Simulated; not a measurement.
Born–Oppenheimer molecular dynamics of C2H6NOSb (11 atoms, charge 0, multiplicity 1). It starts at the highest image of a converged band. Of that band: The profile has 2 maxima (images 2, 4) with wells between them (image 3): this band takes more than one step, which may be the mechanism or a detour left from its start path. Neighbouring images differ by up to 2.9 eV, so the band resolves the path poorly. A vibrational analysis at the climbing image gives one clearly imaginary mode, 1484i cm⁻¹: a first-order saddle point.

Method: RKS PBE-D4/def2-SVP.

```
ensemble                      : NVE (velocity Verlet)
time step                     : 0.5 fs
steps asked                   : 200
starting velocities drawn for : 300 K
seed                          : 7235
```

Frames 5 fs apart, positions in Å, forces in eV/Å.

Velocities at 35 fs (Å/ps):

```
C 0.51 0.18 1.20
N 3.81 3.31 -3.54
C -1.45 5.00 2.79
O 1.08 1.69 -9.18
Sb -0.49 -0.64 1.09
H -11.84 -9.03 -7.65
H 19.87 -14.86 6.54
H -5.57 -48.63 40.16
H 7.28 7.04 -8.35
H -15.18 5.83 -3.24
H 5.52 2.26 -12.27
```

```xyz
11
Properties=species:S:1:pos:R:3:forces:R:3 time_fs=35 energy_less_start_eV=-0.077 T=367
C -0.551 1.126 -0.942 0.76 -1.10 -0.48
N 0.234 0.117 -1.366 2.37 -0.35 -0.16
C 1.216 -0.532 -0.590 -1.82 0.75 1.58
O 1.229 -0.218 0.695 0.45 -1.15 -0.55
Sb -0.321 -1.235 2.020 0.45 0.15 -0.17
H -1.196 1.539 -1.671 -0.87 0.75 -1.12
H -0.318 1.684 -0.067 0.09 0.36 1.45
H 1.114 0.255 -2.037 -1.51 0.00 -0.73
H 1.479 -1.528 -1.040 0.37 0.45 0.30
H -1.585 -0.487 1.125 -0.25 0.12 -0.02
H -0.281 0.073 3.166 -0.03 0.01 -0.10
11
Properties=species:S:1:pos:R:3:forces:R:3 time_fs=40 energy_less_start_eV=-0.293 T=552
C -0.545 1.124 -0.944 -0.17 0.87 -0.51
N 0.264 0.128 -1.376 1.34 -0.63 0.77
C 1.192 -0.504 -0.565 -1.11 -0.21 -0.70
O 1.238 -0.217 0.651 0.54 -0.25 2.24
Sb -0.324 -1.238 2.025 -0.49 0.18 -0.40
H -1.268 1.538 -1.727 0.93 -0.18 1.14
H -0.244 1.616 0.044 -0.78 -0.53 -1.11
H 1.027 0.074 -2.091 -1.08 0.75 -2.02
H 1.557 -1.440 -1.044 0.43 0.04 0.13
H -1.659 -0.462 1.126 0.39 -0.25 0.34
H -0.256 0.097 3.104 -0.01 0.19 0.13
11
Properties=species:S:1:pos:R:3:forces:R:3 time_fs=45 energy_less_start_eV=-0.938 T=1106
C -0.537 1.129 -0.955 1.29 -1.66 -0.49
N 0.315 0.130 -1.383 -0.04 1.56 -3.33
C 1.150 -0.482 -0.555 1.96 -1.85 -2.81
O 1.255 -0.219 0.639 -0.25 0.51 3.27
Sb -0.327 -1.240 2.030 -0.29 0.17 0.38
H -1.224 1.547 -1.632 -1.06 0.71 -1.09
H -0.315 1.481 0.020 -0.06 0.59 1.19
H 0.668 0.052 -2.464 -1.60 -0.02 2.92
H 1.728 -1.324 -1.016 -0.01 0.13 -0.08
H -1.660 -0.484 1.193 0.07 -0.05 0.02
H -0.234 0.154 3.066 -0.01 -0.10 0.01
11
Properties=species:S:1:pos:R:3:forces:R:3 time_fs=50 energy_less_start_eV=-0.923 T=1095
C -0.514 1.115 -0.974 -0.84 1.24 1.16
N 0.362 0.159 -1.431 -3.17 2.73 0.60
C 1.144 -0.493 -0.591 3.08 -1.49 0.15
O 1.267 -0.215 0.669 -1.11 -0.08 -0.45
Sb -0.330 -1.243 2.035 0.56 0.24 0.59
H -1.276 1.631 -1.646 1.04 -0.91 0.54
H -0.433 1.420 0.115 0.00 -0.20 -1.21
H 0.009 0.010 -2.373 1.27 -1.27 -0.66
H 1.897 -1.192 -1.009 -0.31 -0.24 -0.35
H -1.652 -0.515 1.260 -0.49 0.24 -0.37
H -0.214 0.191 3.033 -0.04 -0.26 0.01
11
Properties=species:S:1:pos:R:3:forces:R:3 time_fs=55 energy_less_start_eV=-0.402 T=646
C -0.501 1.117 -0.976 -0.18 0.51 0.61
N 0.360 0.223 -1.483 -1.35 -2.32 0.52
C 1.191 -0.530 -0.628 0.16 1.33 1.13
O 1.265 -0.213 0.695 -0.85 -0.93 -2.81
Sb -0.333 -1.244 2.041 0.12 0.44 -0.25
H -1.196 1.582 -1.623 -1.06 0.42 -1.05
H -0.535 1.356 0.064 0.46 0.45 1.07
H -0.337 -0.245 -2.208 2.72 0.47 0.73
H 2.009 -1.111 -1.079 -0.18 -0.30 -0.18
H -1.729 -0.504 1.259 0.19 -0.11 0.01
H -0.203 0.176 3.007 -0.04 0.04 0.23
11
Properties=species:S:1:pos:R:3:forces:R:3 time_fs=60 energy_less_start_eV=-0.193 T=467
C -0.500 1.137 -0.966 -1.83 1.30 -0.32
N 0.340 0.257 -1.520 2.66 -2.07 3.84
C 1.246 -0.543 -0.644 -1.06 2.55 1.18
O 1.250 -0.224 0.681 0.05 -1.19 -3.24
Sb -0.336 -1.246 2.047 -0.25 0.43 -0.45
H -1.240 1.550 -1.721 0.36 -0.34 1.09
H -0.538 1.366 0.134 0.44 0.09 -0.93
H -0.159 -0.477 -1.987 -0.27 -0.63 -2.00
H 2.063 -1.094 -1.179 -0.52 0.02 0.44
H -1.771 -0.514 1.254 0.47 -0.22 0.21
H -0.201 0.163 3.030 -0.04 0.07 0.17
11
Properties=species:S:1:pos:R:3:forces:R:3 time_fs=65 energy_less_start_eV=-0.475 T=709
C -0.525 1.173 -0.965 1.01 -1.92 -1.00
N 0.351 0.246 -1.503 0.90 -3.03 1.86
C 1.278 -0.507 -0.637 -1.91 2.59 -0.20
O 1.236 -0.252 0.621 0.83 -0.50 -0.72
Sb -0.338 -1.246 2.052 0.13 0.10 0.26
H -1.279 1.490 -1.660 -0.82 0.47 -0.21
H -0.449 1.417 0.097 0.14 0.23 0.06
H 0.095 -0.665 -2.075 -0.08 2.50 0.03
H 2.021 -1.095 -1.200 0.07 -0.42 0.17
H -1.722 -0.566 1.288 -0.24 0.14 -0.11
H -0.209 0.161 3.087 -0.03 -0.17 -0.14
11
Properties=species:S:1:pos:R:3:forces:R:3 time_fs=70 energy_less_start_eV=-1.007 T=1166
C -0.538 1.177 -0.984 0.77 -1.59 -0.67
N 0.379 0.193 -1.450 -1.19 1.50 1.09
C 1.279 -0.425 -0.641 0.19 -1.04 -3.58
O 1.234 -0.286 0.556 0.99 0.94 4.66
Sb -0.341 -1.246 2.057 0.05 -0.36 0.26
H -1.433 1.491 -1.582 0.82 -0.40 0.32
H -0.315 1.523 0.045 -0.19 -0.01 -0.47
H 0.299 -0.400 -2.258 -0.65 0.45 -1.46
H 1.962 -1.163 -1.166 -0.39 0.25 0.14
H -1.720 -0.590 1.302 -0.44 0.24 -0.15
H -0.222 0.128 3.118 0.03 0.02 -0.14
11
Properties=species:S:1:pos:R:3:forces:R:3 time_fs=75 energy_less_start_eV=-0.685 T=889
C -0.531 1.150 -1.014 1.42 -0.54 1.55
N 0.380 0.160 -1.401 -5.25 4.29 -7.18
C 1.285 -0.363 -0.696 2.76 -3.67 1.80
O 1.246 -0.308 0.550 0.65 0.95 2.99
Sb -0.343 -1.246 2.063 -0.46 -0.10 -0.80
H -1.471 1.429 -1.490 0.10 -0.36 -0.64
H -0.226 1.631 -0.065 -0.44 -0.15 -0.13
H 0.394 0.079 -2.525 0.22 -0.46 2.92
H 1.847 -1.200 -1.127 0.56 -0.13 -0.85
H -1.798 -0.568 1.292 0.36 -0.14 0.29
H -0.228 0.102 3.120 0.07 0.30 0.03
11
Properties=species:S:1:pos:R:3:forces:R:3 time_fs=80 energy_less_start_eV=-0.576 T=796
C -0.505 1.113 -1.018 -2.66 2.07 1.92
N 0.313 0.185 -1.446 1.86 -0.80 0.59
C 1.333 -0.365 -0.729 -0.78 -1.40 2.24
O 1.268 -0.317 0.586 0.66 0.31 -1.41
Sb -0.347 -1.247 2.067 -0.20 0.26 -0.67
H -1.468 1.289 -1.524 0.37 0.17 -0.35
H -0.221 1.732 -0.169 -0.26 -0.16 0.74
H 0.523 0.460 -2.361 0.57 -0.94 -3.13
H 1.827 -1.234 -1.244 0.15 0.58 0.00
H -1.811 -0.569 1.341 0.25 -0.10 0.20
H -0.218 0.134 3.120 0.05 0.01 -0.13
11
Properties=species:S:1:pos:R:3:forces:R:3 time_fs=85 energy_less_start_eV=-0.246 T=513
C -0.523 1.111 -0.986 -2.70 1.47 0.51
N 0.273 0.210 -1.512 5.95 -0.90 -0.40
C 1.370 -0.396 -0.718 -2.81 0.89 0.97
O 1.300 -0.320 0.605 0.60 -0.18 -3.11
Sb -0.350 -1.247 2.071 0.48 0.09 -0.03
H -1.420 1.205 -1.639 0.12 0.92 0.50
H -0.278 1.780 -0.125 -0.30 -0.79 -0.15
H 0.699 0.548 -2.487 -1.19 -1.63 1.47
H 1.859 -1.165 -1.368 0.29 0.09 0.64
H -1.780 -0.589 1.430 -0.51 0.22 -0.22
H -0.195 0.172 3.092 0.06 -0.18 -0.18
11
Properties=species:S:1:pos:R:3:forces:R:3 time_fs=90 energy_less_start_eV=-0.669 T=876
C -0.589 1.131 -0.950 0.90 -2.19 -2.70
N 0.323 0.219 -1.569 1.39 0.34 7.27
C 1.354 -0.412 -0.690 -2.23 1.21 -1.57
O 1.341 -0.326 0.581 0.10 0.01 -1.73
Sb -0.353 -1.247 2.073 -0.22 -0.01 -0.22
H -1.368 1.323 -1.680 -0.65 0.74 0.18
H -0.387 1.690 -0.046 0.23 -0.08 0.52
H 0.674 0.322 -2.478 0.12 0.10 -2.41
H 1.961 -1.070 -1.356 0.31 -0.20 0.61
H -1.839 -0.569 1.482 -0.06 -0.02 -0.02
H -0.158 0.177 3.027 0.11 0.10 0.07
```

Of the whole run (100 fs, mean temperature of the second half 823 K): The conserved energy stayed within 0.22 meV per atom of its start (net change 0.21 meV per atom), so the integration is sound. The kinetic energy rose, since the run started high on the potential surface and went downhill. A run of 0.1 ps of so small a system gives no equilibrium averages. The orbitals stay closed-shell, which can raise the energy where a bond breaks towards radicals; this wasn't checked here.

Time of the run: 8.3 min on 2 threads of Intel(R) Xeon(R) Platinum 8259CL CPU @ 2.50GHz (Skylake/Cascade Lake), on a shared host, peak memory 0.24 GiB.
